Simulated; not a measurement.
**Nudged elastic band run: BClFH3OS**

input.yaml

```yaml
crystal:
  periodic: [false, false, false]
  atoms:
    - { symbol: B, position_ang: [0.011528, -0.416572, 0.12293] }
    - { symbol: Cl, position_ang: [-0.396477, -1.100634, 1.71838] }
    - { symbol: F, position_ang: [1.267604, -0.024138, -0.094071] }
    - { symbol: O, position_ang: [-0.875618, -0.343945, -0.892306] }
    - { symbol: H, position_ang: [-1.767919, -0.629514, -0.628183] }
    - { symbol: S, position_ang: [-0.197311, 2.789883, 1.357031] }
    - { symbol: H, position_ang: [0.987393, 2.382787, 0.824269] }
    - { symbol: H, position_ang: [-0.0283, 1.972234, 2.433652] }
basis:
  gaussian: { orbitals: def2-SVP }
hamiltonian:
  xc: pbe
neb:
  order_check: false
  images: 5
  f_tol: 0.05
  max_iterations: 60
  final_atoms:
    - { symbol: B, position_ang: [-0.08382016, 0.61051766, -0.2109275] }
    - { symbol: Cl, position_ang: [-0.30843095, -0.45603565, 3.1396256] }
    - { symbol: F, position_ang: [1.08985381, 0.00332365, -0.44809255] }
    - { symbol: O, position_ang: [-1.26323405, 0.08357815, -0.61203436] }
    - { symbol: H, position_ang: [-1.15640184, -0.7971038, -1.01794858] }
    - { symbol: S, position_ang: [-0.13220377, 2.22286319, 0.67432793] }
    - { symbol: H, position_ang: [1.21691258, 2.28631498, 0.84730235] }
    - { symbol: H, position_ang: [-0.36177563, 0.67664282, 2.46944912] }
  initial_path:
    images:
      - { positions_ang: [[0.011528, -0.416572, 0.12293], [-0.396477, -1.100634, 1.71838], [1.267604, -0.024138, -0.094071], [-0.875618, -0.343945, -0.892306], [-1.767919, -0.629514, -0.628183], [-0.197311, 2.789883, 1.357031], [0.987393, 2.382787, 0.824269], [-0.0283, 1.972234, 2.433652]] }
      - { positions_ang: [[0.02405727, -0.28488397, 0.09329856], [-0.32516876, -0.71731706, 1.88915938], [1.2633314, -0.03802628, -0.22984207], [-0.94741669, -0.23575614, -0.86005342], [-1.72512029, -0.70249879, -0.62442207], [-0.0904902, 2.55096991, 1.12771914], [0.83779421, 2.30260227, 1.2175715], [-0.03608695, 1.75501106, 2.22827097]] }
      - { positions_ang: [[0.03658654, -0.15319593, 0.06366713], [-0.25386051, -0.33400012, 2.05993876], [1.2590588, -0.05191457, -0.36561314], [-1.01921538, -0.12756727, -0.82780085], [-1.68232159, -0.77548359, -0.62066113], [0.0163306, 2.31205682, 0.89840728], [0.68819543, 2.22241754, 1.61087401], [-0.04387389, 1.53778812, 2.02288994]] }
      - { positions_ang: [[0.04911581, -0.0215079, 0.03403569], [-0.18255227, 0.04931682, 2.23071813], [1.2547862, -0.06580285, -0.5013842], [-1.09101407, -0.01937841, -0.79554827], [-1.63952288, -0.84846838, -0.6169002], [0.1231514, 2.07314373, 0.66909542], [0.53859664, 2.14223281, 2.00417651], [-0.05166084, 1.32056518, 1.81750891]] }
      - { positions_ang: [[0.00480382, 0.18916729, -0.04761871], [-0.22451183, -0.11913401, 2.53368729], [1.19980874, -0.04276068, -0.48362032], [-1.14842073, 0.01494045, -0.73437696], [-1.47848253, -0.83134685, -0.75058299], [0.03803301, 2.12305022, 0.67083959], [0.76470195, 2.1902602, 1.61855179], [-0.15503243, 1.10592439, 2.03482232]] }
      - { positions_ang: [[-0.03950817, 0.39984247, -0.12927311], [-0.26647139, -0.28758483, 2.83665644], [1.14483127, -0.01971851, -0.46585644], [-1.20582739, 0.0492593, -0.67320566], [-1.31744219, -0.81422532, -0.88426578], [-0.04708538, 2.1729567, 0.67258376], [0.99080727, 2.23828759, 1.23292707], [-0.25840403, 0.89128361, 2.25213572]] }
      - { positions_ang: [[-0.08382016, 0.61051766, -0.2109275], [-0.30843095, -0.45603565, 3.1396256], [1.08985381, 0.00332365, -0.44809255], [-1.26323405, 0.08357815, -0.61203436], [-1.15640184, -0.7971038, -1.01794858], [-0.13220377, 2.22286319, 0.67432793], [1.21691258, 2.28631498, 0.84730235], [-0.36177563, 0.67664282, 2.46944912]] }
```

Run as:

```bash
$ dft run input.yaml --threads 2 --pin off --max-ram 3072MiB --backend cpu --events-out ev --progress --plain --runs-dir out
```

Output, in part (warnings, iteration lines, the closing report on the highest movable image, with atoms numbered from 0):

```
NEB end point (image 0): max|allowed force component| = 2.690e-2 eV/Å (the criterion of neb.relax_end_points is 1.000e-2)
NEB end point (image 6): max|allowed force component| = 2.921e-2 eV/Å (the criterion of neb.relax_end_points is 1.000e-2)
NEB iter   1: max|band force component| = 2.798e1 eV/Å  barrier→ = 6.2887 eV  barrier← = 6.1050 eV  Δτ_max = 0.2000 Å  (190 SCF iters)
NEB iter   2: max|band force component| = 7.403e0 eV/Å  barrier→ = 2.5174 eV  barrier← = 2.3336 eV  Δτ_max = 0.2000 Å  (154 SCF iters)
NEB iter   3: max|band force component| = 3.762e0 eV/Å  barrier→ = 1.5088 eV  barrier← = 1.3251 eV  Δτ_max = 0.2000 Å  (147 SCF iters)
NEB iter   4: max|band force component| = 1.818e0 eV/Å  barrier→ = 1.1176 eV  barrier← = 0.9338 eV  Δτ_max = 0.2000 Å  (153 SCF iters)
NEB iter   5: max|band force component| = 1.374e0 eV/Å  barrier→ = 0.9541 eV  barrier← = 0.7703 eV  Δτ_max = 0.1464 Å  (149 SCF iters)
NEB iter   6: max|band force component| = 1.599e0 eV/Å  barrier→ = 0.9114 eV  barrier← = 0.7277 eV  Δτ_max = 0.0737 Å  (139 SCF iters)
NEB iter   7: max|band force component| = 7.920e-1 eV/Å  barrier→ = 0.8615 eV  barrier← = 0.6778 eV  Δτ_max = 0.1471 Å  (141 SCF iters)
NEB iter   8: max|band force component| = 6.145e-1 eV/Å  barrier→ = 0.8638 eV  barrier← = 0.6800 eV  CI = image 3  Δτ_max = 0.1597 Å  (135 SCF iters)
NEB iter   9: max|band force component| = 1.424e0 eV/Å  barrier→ = 0.9686 eV  barrier← = 0.7849 eV  CI = image 3  Δτ_max = 0.0771 Å  (138 SCF iters)
NEB iter  10: max|band force component| = 3.577e-1 eV/Å  barrier→ = 0.9662 eV  barrier← = 0.7824 eV  CI = image 3  Δτ_max = 0.0467 Å  (130 SCF iters)
NEB iter  11: max|band force component| = 1.525e-1 eV/Å  barrier→ = 0.9594 eV  barrier← = 0.7756 eV  CI = image 3  Δτ_max = 0.0389 Å  (123 SCF iters)
NEB iter  12: max|band force component| = 1.350e-1 eV/Å  barrier→ = 0.9527 eV  barrier← = 0.7689 eV  CI = image 3  Δτ_max = 0.0662 Å  (125 SCF iters)
NEB iter  13: max|band force component| = 1.658e-1 eV/Å  barrier→ = 0.9431 eV  barrier← = 0.7593 eV  CI = image 3  Δτ_max = 0.0332 Å  (133 SCF iters)
NEB iter  14: max|band force component| = 1.794e-1 eV/Å  barrier→ = 0.9387 eV  barrier← = 0.7549 eV  CI = image 3  Δτ_max = 0.0167 Å  (125 SCF iters)
NEB iter  15: max|band force component| = 1.602e-1 eV/Å  barrier→ = 0.9364 eV  barrier← = 0.7527 eV  CI = image 3  Δτ_max = 0.0166 Å  (129 SCF iters)
NEB iter  16: max|band force component| = 1.585e-1 eV/Å  barrier→ = 0.9341 eV  barrier← = 0.7503 eV  CI = image 3  Δτ_max = 0.0332 Å  (124 SCF iters)
NEB iter  17: max|band force component| = 1.405e-1 eV/Å  barrier→ = 0.9304 eV  barrier← = 0.7466 eV  CI = image 3  Δτ_max = 0.0665 Å  (127 SCF iters)
NEB iter  18: max|band force component| = 2.265e-1 eV/Å  barrier→ = 0.9245 eV  barrier← = 0.7407 eV  CI = image 3  Δτ_max = 0.0668 Å  (133 SCF iters)
NEB iter  19: max|band force component| = 2.569e-1 eV/Å  barrier→ = 0.9201 eV  barrier← = 0.7364 eV  CI = image 3  Δτ_max = 0.0664 Å  (132 SCF iters)
NEB iter  20: max|band force component| = 2.960e-1 eV/Å  barrier→ = 0.9175 eV  barrier← = 0.7338 eV  CI = image 3  Δτ_max = 0.0332 Å  (131 SCF iters)
NEB iter  21: max|band force component| = 3.161e-1 eV/Å  barrier→ = 0.9168 eV  barrier← = 0.7331 eV  CI = image 3  Δτ_max = 0.0332 Å  (127 SCF iters)
NEB iter  22: max|band force component| = 5.690e-1 eV/Å  barrier→ = 0.9164 eV  barrier← = 0.7327 eV  CI = image 3  Δτ_max = 0.0166 Å  (128 SCF iters)
NEB iter  23: max|band force component| = 3.064e-1 eV/Å  barrier→ = 0.9164 eV  barrier← = 0.7326 eV  CI = image 3  Δτ_max = 0.0332 Å  (131 SCF iters)
NEB iter  24: max|band force component| = 3.520e-1 eV/Å  barrier→ = 0.9163 eV  barrier← = 0.7326 eV  CI = image 3  Δτ_max = 0.0663 Å  (119 SCF iters)
NEB iter  25: max|band force component| = 3.887e-1 eV/Å  barrier→ = 0.9163 eV  barrier← = 0.7325 eV  CI = image 3  Δτ_max = 0.0671 Å  (114 SCF iters)
NEB iter  26: max|band force component| = 3.947e-1 eV/Å  barrier→ = 0.9163 eV  barrier← = 0.7325 eV  CI = image 3  Δτ_max = 0.0664 Å  (116 SCF iters)
NEB iter  27: max|band force component| = 4.074e-1 eV/Å  barrier→ = 0.9163 eV  barrier← = 0.7325 eV  CI = image 3  Δτ_max = 0.0333 Å  (111 SCF iters)
NEB iter  28: max|band force component| = 3.181e-1 eV/Å  barrier→ = 0.9163 eV  barrier← = 0.7325 eV  CI = image 3  Δτ_max = 0.0333 Å  (110 SCF iters)
NEB iter  29: max|band force component| = 2.417e-1 eV/Å  barrier→ = 0.9163 eV  barrier← = 0.7325 eV  CI = image 3  Δτ_max = 0.0332 Å  (107 SCF iters)
NEB iter  30: max|band force component| = 9.373e-2 eV/Å  barrier→ = 0.9163 eV  barrier← = 0.7325 eV  CI = image 3  Δτ_max = 0.0663 Å  (106 SCF iters)
NEB iter  31: max|band force component| = 9.989e-2 eV/Å  barrier→ = 0.9163 eV  barrier← = 0.7325 eV  CI = image 3  Δτ_max = 0.0664 Å  (105 SCF iters)
NEB iter  32: max|band force component| = 2.118e-1 eV/Å  barrier→ = 0.9163 eV  barrier← = 0.7325 eV  CI = image 3  Δτ_max = 0.0331 Å  (107 SCF iters)
NEB iter  33: max|band force component| = 6.485e-2 eV/Å  barrier→ = 0.9163 eV  barrier← = 0.7325 eV  CI = image 3  Δτ_max = 0.0682 Å  (104 SCF iters)
NEB iter  34: max|band force component| = 6.620e-1 eV/Å  barrier→ = 0.9163 eV  barrier← = 0.7325 eV  CI = image 3  Δτ_max = 0.0335 Å  (105 SCF iters)
NEB iter  35: max|band force component| = 2.669e-1 eV/Å  barrier→ = 0.9163 eV  barrier← = 0.7325 eV  CI = image 3  Δτ_max = 0.0656 Å  (100 SCF iters)
NEB iter  36: max|band force component| = 1.830e-1 eV/Å  barrier→ = 0.9163 eV  barrier← = 0.7325 eV  CI = image 3  Δτ_max = 0.0659 Å  (103 SCF iters)
NEB iter  37: max|band force component| = 3.355e-1 eV/Å  barrier→ = 0.9163 eV  barrier← = 0.7325 eV  CI = image 3  Δτ_max = 0.0332 Å  (105 SCF iters)
NEB iter  38: max|band force component| = 2.281e-1 eV/Å  barrier→ = 0.9163 eV  barrier← = 0.7325 eV  CI = image 3  Δτ_max = 0.0330 Å  (100 SCF iters)
NEB iter  39: max|band force component| = 2.328e-1 eV/Å  barrier→ = 0.9163 eV  barrier← = 0.7325 eV  CI = image 3  Δτ_max = 0.0164 Å  (98 SCF iters)
NEB iter  40: max|band force component| = 7.946e-2 eV/Å  barrier→ = 0.9163 eV  barrier← = 0.7325 eV  CI = image 3  Δτ_max = 0.0327 Å  (97 SCF iters)
NEB iter  41: max|band force component| = 1.045e-1 eV/Å  barrier→ = 0.9163 eV  barrier← = 0.7325 eV  CI = image 3  Δτ_max = 0.0163 Å  (96 SCF iters)
NEB iter  42: max|band force component| = 1.215e-1 eV/Å  barrier→ = 0.9163 eV  barrier← = 0.7325 eV  CI = image 3  Δτ_max = 0.0082 Å  (97 SCF iters)
NEB iter  43: max|band force component| = 4.734e-2 eV/Å  barrier→ = 0.9163 eV  barrier← = 0.7325 eV  CI = image 3  Δτ_max = 0.0000 Å  (237 SCF iters)
Total energy: -28823.28785348 eV, -1059.2362914893 hartree
Atom 0 at     0.094832     0.223880     0.124302 Å, force    -0.000001     0.000012     0.000026 eV/Å
Atom 1 at    -0.301895    -0.597760     2.148483 Å, force     0.000004     0.000001    -0.000004 eV/Å
Atom 2 at     1.404082     0.043308    -0.096938 Å, force     0.000008    -0.000006    -0.000008 eV/Å
Atom 3 at    -0.801299    -0.298827    -0.759456 Å, force    -0.000008    -0.000005    -0.000014 eV/Å
Atom 4 at    -1.736166    -0.191276    -0.521480 Å, force     0.000000    -0.000002     0.000001 eV/Å
Atom 5 at    -0.274933     2.111739     0.826827 Å, force    -0.000001     0.000004    -0.000008 eV/Å
Atom 6 at     1.030916     2.353735     1.130582 Å, force     0.000001    -0.000001     0.000004 eV/Å
Atom 7 at    -0.414636     0.985302     1.989382 Å, force    -0.000003    -0.000002     0.000003 eV/Å
Dipole moment:    -0.263095     0.453671     0.091249 e Å
```

The run converged. The profile has 2 maxima (images 3, 5) with wells between them (image 4): this band takes more than one step, which may be the mechanism or a detour left from its start path. A vibrational analysis at the climbing image gives one clearly imaginary mode, 607i cm⁻¹: a first-order saddle point. The orbitals stay closed-shell, which can raise the energy where a bond breaks towards radicals; this wasn't checked here.

Final band (atoms are numbered from 1 in the order of the input):

```
image  path coordinate (Å)  energy (eV)  B1–Cl2 (Å)  S6–H8 (Å)  B1–S6 (Å)
    0                 0.00         0.00        1.78       1.36       3.44
    1                 0.67         0.03        1.79       1.36       3.21
    2                 1.34         0.32        1.86       1.38       2.58
    3                 2.01         0.92        2.22       1.62       2.05
    4                 3.29         0.24        3.52       2.35       1.85
    5                 4.56         0.45        3.24       2.54       1.84
    6                 5.83         0.18        3.52       2.38       1.84
```

Run time: 5.1 min on 2 threads of Arm Neoverse V1, on a shared host, peak memory 0.13 GiB.
